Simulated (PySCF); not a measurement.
# Simulated characterisation data

- shieldings: GIAO PBE0/pcSseg-1
- geometry from GFN2-xTB
- J couplings at B3LYP/pcJ-1
- program: PySCF 2.14
- fast rotation and ring inversion assumed for equivalent nuclei, gas phase, relativity neglected, single conformer

Referencing at the same level of theory: 1H (σ = 31.72 ppm) and 13C (σ = 186.93 ppm) against TMS. Multiplet labels drop J under 1 Hz and among equivalent protons, and merge close values. Unscaled 3J(H,H) run several per cent high. Splittings of carbon signals by F and P are missing where no couplings were computed. Where no couplings were computed, multiplicities follow the n + 1 count of equivalent neighbours, and m marks all less simple cases (inequivalent or close neighbours, rings, F or P nearby). One-bond C–F couplings are unscaled and too large by tens of Hz. Shifts are as computed. Against solution values, carbons near 30 ppm lie about +3 ppm off and those near 130 ppm about +5 ppm. Of 1211 compounds with measured shifts, 218 miss one by over three times the rms of a fit or turn the order of signals round; such compounds aren't used in these exercises. OH and NH positions are gas-phase values without hydrogen bonding to other molecules.

Compound 1 (C$_{4}$H$_{5}$FN$_{2}$). 1H NMR (500 MHz, computed): δ 9.00 (br s, 1H), 7.42 (m, 1H), 2.17 (s, 3H). 13C{1H} NMR (computed): δ 161.7 (C), 143.9 (CH), 99.7 (C), 8.2 (CH3). Structure: SMILES Cc1cn[nH]c1F.

Compound 2 (C$_{9}$H$_{8}$N$_{2}$). 1H NMR (500 MHz, computed): δ 8.98 (d, 1H), 8.35 (s, 1H), 7.96 (m, 1H), 7.86 (s, 1H), 7.82 (m, 1H), 4.00 (s, 3H). 13C{1H} NMR (computed): δ 163.4, 142.6, 141.8, 141.6, 137.1, 134.8, 124.4, 117.4, 51.7. Structure: `C/N=C/c1cccc(C#N)c1`.

Compound 3 (C$_{3}$H$_{2}$F$_{4}$). 1H NMR (500 MHz, computed): δ 5.60 (dd, J = 38.3, 5.2 Hz, 1H), 5.51 (ddq, J = 13.2, 5.2, 1.9 Hz, 1H). 13C{1H} NMR (computed): δ 164.9 (dq, J = 344.6, 39.2 Hz), 127.8 (qd, J = 344.1, 39.6 Hz), 104.5 (dq, J = 13.0, 2.9 Hz). Structure: 2,3,3,3-tetrafluoropropene (SMILES C=C(F)C(F)(F)F).

Wall time of the runs: PBE0/pcSseg-1 NMR shielding (3 runs, 9 to 19 atoms), 9.3 to 72 s each; B3LYP/pcJ-1 indirect spin-spin coupling (9 atoms), 43 s. They ran on one thread of Arm Neoverse V1 (where recorded). Each time covers all that its run computed. Some hosts were shared with other jobs.
